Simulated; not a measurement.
Input and output for C2H7BSi (`B1C[SiH2]C1`).

```yaml
crystal:
  periodic: [false, false, false]
  atoms:
    - {symbol: B, position_ang: [0.046981, 0.820150, -1.088203]}
    - {symbol: C, position_ang: [0.350451, 0.838894, 0.438229]}
    - {symbol: Si, position_ang: [0.465925, -1.166172, 0.820691]}
    - {symbol: C, position_ang: [-0.702595, -0.417224, -0.835328]}
    - {symbol: H, position_ang: [1.057910, 1.256285, -1.819875]}
    - {symbol: H, position_ang: [-0.298470, 1.424689, 1.345925]}
    - {symbol: H, position_ang: [1.031877, 1.609157, 1.032748]}
    - {symbol: H, position_ang: [1.444416, -1.327297, 0.545430]}
    - {symbol: H, position_ang: [-0.303561, -1.850662, 1.416755]}
    - {symbol: H, position_ang: [-0.724176, -1.009917, -1.725587]}
    - {symbol: H, position_ang: [-1.698427, -0.373289, -0.829766]}
basis:
  gaussian: {orbitals: def2-SVP}
hamiltonian: {xc: {name: wB97M-V}}
scf: {lower_state_search: light}
output: {forces: true}
```

```sh
$ dft run in.yaml --threads 2 --pin off --events-out ev --progress --plain --max-ram 4352MiB
```

Shortened log:

```
Functional definition: wB97M-V
964 factors; integrals over basis functions are off by at most 1.2e-3 eV
318 factors; integrals over basis functions are off by at most 1.1e-5 eV
mean field evaluation 1: about -10717.4854 eV, gradient 5.1e1 eV
mean field evaluation 2: about -10716.3878 eV, gradient 5.5e1 eV
mean field evaluation 4: about -10724.3180 eV, gradient 1.2e0 eV
mean field evaluation 8: about -10724.4027 eV, gradient 5.3e-2 eV
mean field evaluation 16: about -10724.4028 eV, gradient 1.6e-4 eV
mean field -10724.40276062 eV, -394.1145321917 hartree, gradient 2.3e-5 eV, S^2 0.000000; 0 other end points of the search recorded, 0 dependent functions left out
reference -10724.40280413 eV, -394.1145337904 hartree; 19, 19 occupied and 76, 76 virtual orbitals, 964 factors
Total energy: -10724.40280413 eV, -394.1145337904 hartree
Atom 0 at     0.046981     0.820150    -1.088203 Å, force     4.153784     1.238647     1.860325 eV/Å
Atom 1 at     0.350451     0.838894     0.438229 Å, force     0.952516     4.846754     7.370648 eV/Å
Atom 2 at     0.465925    -1.166172     0.820691 Å, force   -18.619479    14.133630    -2.247192 eV/Å
Atom 3 at    -0.702595    -0.417224    -0.835328 Å, force     2.757713    -4.698876    -2.781151 eV/Å
Atom 4 at     1.057910     1.256285    -1.819875 Å, force    -2.306072    -0.386352     0.303558 eV/Å
Atom 5 at    -0.298470     1.424689     1.345925 Å, force    -0.282417    -1.927806    -2.636001 eV/Å
Atom 6 at     1.031877     1.609157     1.032748 Å, force     0.872472    -1.357425    -1.596105 eV/Å
Atom 7 at     1.444416    -1.327297     0.545430 Å, force    23.236638    -5.012663    -6.476831 eV/Å
Atom 8 at    -0.303561    -1.850662     1.416755 Å, force    -6.317671    -5.913521     5.912263 eV/Å
Atom 9 at    -0.724176    -1.009917    -1.725587 Å, force     0.431657    -1.459703    -1.372805 eV/Å
Atom 10 at    -1.698427    -0.373289    -0.829766 Å, force    -4.879140     0.537315     1.663291 eV/Å
Dipole moment:    -0.049413    -0.267275     0.332605 e Å
```

Hardware: 2 threads of an Arm Neoverse V1 on a shared host. Wall time 10 s, peak host memory 0.26 GiB.
